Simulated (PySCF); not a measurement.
C2HF2O2, doublet, at a GFN2-xTB geometry; HF/6-31G, IEF-PCM(water) (PySCF).

This input is right and runs as meant.

PySCF was given this input:
```python
from pyscf import gto, scf, solvent

mol = gto.M(
    atom='''
O     1.00139004    1.50689017    0.03001275
C     0.70996457    0.33017447    0.03835197
O     1.60626159   -0.66969774    0.11953687
C    -0.63409528   -0.16476143   -0.03726335
F    -1.68459942    0.61731498   -0.12339971
F    -0.96191202   -1.43830307   -0.02904189
H     2.50217417   -0.30112486    0.16904569
''',
    basis='6-31g',
    spin=1,
    verbose=3,
)

mf = scf.UHF(mol)
mf = mf.PCM()
mf.with_solvent.method = 'IEF-PCM'
mf.with_solvent.eps = 78.3553
mf.kernel()
```

It converges to -424.71522 Eh.

Edit:
```diff
 mf = mf.PCM()
-mf.with_solvent.method = 'IEF-PCM'
+mf.with_solvent.method = 'IEFPCM-SMD'
 mf.with_solvent.eps = 78.3553
```

**Question.** What happens when this is run?

**Answer.** The model's name is misspelt. The run stops with an error: `RuntimeError: Unknown implicit solvent model: IEFPCM-SMD`.

Edit:
```diff
 mf.with_solvent.method = 'IEF-PCM'
-mf.with_solvent.eps = 78.3553
+mf.with_solvent.eps = 1.78
 mf.kernel()
```

**Question.** Predict the outcome of the edited job.

**Answer.** The optical dielectric constant of water was typed for the static one. The run ends without an error, but with the wrong result: -424.70525 Eh against -424.71522 Eh for the correct input (6.26 kcal/mol). Signs: <S^2> 0.85 in place of 0.84.

Edit:
```diff
 mf = scf.UHF(mol)
-mf = mf.PCM()
-mf.with_solvent.method = 'IEF-PCM'
-mf.with_solvent.eps = 78.3553
+mf.PCM()
 mf.kernel()
```

**Question.** What happens when this is run?

**Answer.** mf.PCM() returns a new object, which wasn't kept. The run ends without an error, but with the wrong result: -424.70042 Eh against -424.71522 Eh for the correct input (9.29 kcal/mol). Signs: <S^2> 0.86 in place of 0.84.
